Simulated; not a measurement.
The uranium ion U4+, configuration [Rn] 5f2 (the NIST ground configuration). Calculated with a radial shooting solver on a logarithmic mesh with Libxc functionals: Dirac Kohn-Sham, BLYP, spin-unpolarised, spherical densities, point nucleus; open shells fill j = l - 1/2 first. Some entries of the table are withheld. Estimate them.

| orbital | occ. | eigenvalue (eV) | r(max) (bohr) | <r^2> (bohr^2) |
|---|---|---|---|---|
| 1s1/2 | 2 | -115882.8 | 0.008110 | 0.0002613 |
| 2s1/2 | 2 | -21672.41 | 0.04851 | 0.003852 |
| 2p1/2 | 2 | -20894.11 | 0.03463 | 0.002656 |
| 2p3/2 | 4 | -17063.37 | 0.04357 | 0.003822 |
| 3s1/2 | 2 | -5498.837 | 0.1369 | 0.02492 |
| 3p1/2 | 2 | (1) | 0.1268 | 0.02240 |
| 3p3/2 | 4 | (2) | 0.1446 | 0.02853 |
| 3d3/2 | 4 | -3707.644 | 0.1112 | 0.02141 |
| 3d5/2 | 6 | -3528.685 | 0.1159 | 0.02304 |
| 4s1/2 | 2 | -1429.209 | 0.3049 | 0.1157 |
| 4p1/2 | 2 | -1270.650 | 0.3009 | 0.1154 |
| 4p3/2 | 4 | -1040.496 | 0.3354 | 0.1431 |
| 4d3/2 | 4 | -788.6332 | 0.3231 | 0.1425 |
| 4d5/2 | 6 | -746.3389 | 0.3331 | 0.1513 |
| 4f5/2 | 6 | -415.3944 | 0.2834 | 0.1452 |
| 4f7/2 | 8 | -404.3763 | 0.2877 | 0.1496 |
| 5s1/2 | 2 | -346.9571 | (3) | 0.4976 |
| 5p1/2 | 2 | -285.4632 | 0.6524 | 0.5412 |
| 5p3/2 | 4 | -230.8701 | 0.7242 | 0.6705 |
| 5d3/2 | 4 | -140.9907 | 0.7830 | 0.8496 |
| 5d5/2 | 6 | -132.8619 | 0.8066 | 0.9046 |
| 6s1/2 | 2 | -83.5491 | 1.340 | 2.327 |
| 6p1/2 | 2 | -65.1419 | 1.455 | 2.841 |
| 6p3/2 | 4 | -55.2636 | 1.632 | 3.580 |
| 5f5/2 | 2 | -39.7204 | 1.034 | 2.080 |
| 5f7/2 | 0 | -38.7505 | 1.053 | 2.166 |

Answer. 
(1) 3p1/2 eigenvalue (eV): -5146.316
(2) 3p3/2 eigenvalue (eV): -4263.654
(3) 5s1/2 r(max) (bohr): 0.6338

The calculation behind this took 0.2 s of wall time on one thread (processor not recorded).
